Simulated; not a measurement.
A series at Ga: from `[GaH3]`, ligands are replaced one by one, each step taking up CH₃OH and setting free H₂; n counts the steps. PBE0-D4/def2-TZVP geometries. Each molecule was computed in one conformer, which needn't be the lowest.

```tsv
n	molecule	HOMO energy, ωB97M-V/def2-TZVPP (eV)
0	`[GaH3]`	-10.83
1	`C[O][GaH2]`	-10.25
2	`C[O][GaH][O]C`	-10.03
3	`C[O][Ga]([O]C)[O]C`	?
```

Problem. By hand: fit a straight line y = ȳ + b (n − n̄) to the 3 given rows and predict n = 3.

Solution. n̄ = 1.000, ȳ = -10.370; Σ(n − n̄)(y − ȳ) = 0.800, Σ(n − n̄)² = 2.000, so b = 0.400 eV a step. Prediction: -10.370 + (0.400) × (2.000) = -9.57 eV.

Problem. By hand: compare with the computed value, -10.22 eV, and give the steps along the whole series.

Solution. The line misses by -0.65 eV (computed minus predicted). Steps: 0.58, 0.22, -0.19 eV.

The steps change sign along the series, so a line is a poor guide. The highest orbital can change its character along such a series. The miss is 81.2 % of the series' range.

Wall times of runs on species here: PBE0-D4/def2-TZVP vibrational analysis (4 runs), 14 s to 3.3 min each. They ran on 2 to 4 threads of AMD EPYC 7R13 or Arm Neoverse V2 (where recorded), plus one NVIDIA H100 GPU for one of the runs. Some shared hosts and GPUs; development build.
